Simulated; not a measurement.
Values are calculated unless marked as measured or tabulated.
Correlation energies from several functionals, in hartree. Species: Fr [Rn] 7s1; N6+ 1s1. Level of theory: non-relativistic Kohn-Sham, exchange-only LDA, spin-polarised, spherical densities, point nucleus (a radial shooting solver on a logarithmic mesh with Libxc functionals). Every spin shell is full or empty, so the densities are truly spherical. Functionals are evaluated on that one density, not self-consistently.

| functional | Fr | N6+ |
|---|---|---|
| PW92 | -9.0752 | -0.044914 |
| VWN5 | -9.1111 | -0.044840 |
| PBEsol | -6.0008 | -0.0087281 |
| LYP | -4.7026 | 0 |
| PW91 | -5.7522 | -0.0087344 |
| AM05 | -8.5612 | -0.039193 |
| revTPSS | -5.4064 | 0 |
| r2SCAN | -5.4181 | 0 |
| Tao-Mo | -5.2454 | 0 |

Cost: of two timed runs behind this, the shorter needed 0.08 s of wall time and the longer 0.44 s, on one thread (processor not recorded).
